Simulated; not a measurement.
Ra XLIII, 46 electrons, occupied as [Kr] 4d10.

All-electron calculation, Dirac Kohn-Sham, BLYP, spin-unpolarised, spherical densities, finite nucleus; Fermi nuclear charge, rms radius 5.7211 fm. Program: a radial shooting solver on a logarithmic mesh with Libxc functionals.

Energy parts (eV):
total: -651900.86
kinetic: 785671.73
electron-nucleus: -1580658.87
Hartree: 153093.41
exchange-correlation: -10007.13

Orbitals (lengths in bohr, moments of r in powers of bohr; r(max) is where P^2 peaks):
[
 {"orbital": "1s1/2", "occ.": "2", "eigenvalue (eV)": "-105738.1", "r(max)": "0.008784", "small-component weight": "1.15e-01"},
 {"orbital": "2s1/2", "occ.": "2", "eigenvalue (eV)": "-20911.61", "r(max)": "0.05191", "small-component weight": "2.68e-02"},
 {"orbital": "2p1/2", "occ.": "2", "eigenvalue (eV)": "-20215.98", "r(max)": "0.03743", "small-component weight": "2.70e-02"},
 {"orbital": "2p3/2", "occ.": "4", "eigenvalue (eV)": "-17141.42", "r(max)": "0.04586", "small-component weight": "2.32e-02"},
 {"orbital": "3s1/2", "occ.": "2", "eigenvalue (eV)": "-6548.058", "r(max)": "0.1459", "small-component weight": "9.26e-03"},
 {"orbital": "3p1/2", "occ.": "2", "eigenvalue (eV)": "-6233.481", "r(max)": "0.1354", "small-component weight": "9.20e-03"},
 {"orbital": "3p3/2", "occ.": "4", "eigenvalue (eV)": "-5523.439", "r(max)": "0.1520", "small-component weight": "8.13e-03"},
 {"orbital": "3d3/2", "occ.": "4", "eigenvalue (eV)": "-5017.042", "r(max)": "0.1174", "small-component weight": "7.98e-03"},
 {"orbital": "3d5/2", "occ.": "6", "eigenvalue (eV)": "-4869.725", "r(max)": "0.1218", "small-component weight": "7.70e-03"},
 {"orbital": "4s1/2", "occ.": "2", "eigenvalue (eV)": "-2797.285", "r(max)": "0.3154", "small-component weight": "3.79e-03"},
 {"orbital": "4p1/2", "occ.": "2", "eigenvalue (eV)": "-2657.389", "r(max)": "0.3104", "small-component weight": "3.72e-03"},
 {"orbital": "4p3/2", "occ.": "4", "eigenvalue (eV)": "-2441.365", "r(max)": "0.3385", "small-component weight": "3.36e-03"},
 {"orbital": "4d3/2", "occ.": "4", "eigenvalue (eV)": "-2219.253", "r(max)": "0.3226", "small-component weight": "3.19e-03"},
 {"orbital": "4d5/2", "occ.": "6", "eigenvalue (eV)": "-2175.425", "r(max)": "0.3302", "small-component weight": "3.10e-03"}
]

The highest occupied level is 4d5/2 at -2175.4 eV. For comparison, the ionisation energy in NIST's Atomic Spectra Database is 2208 eV (theoretical). In exact Kohn-Sham theory the highest level is minus the ionisation energy, but local and semilocal functionals leave it too shallow, through self-interaction and a potential that decays too fast; potentials with the right tail come closer.

The calculation behind this needed 0.09 s (wall time) on one thread (processor not recorded).
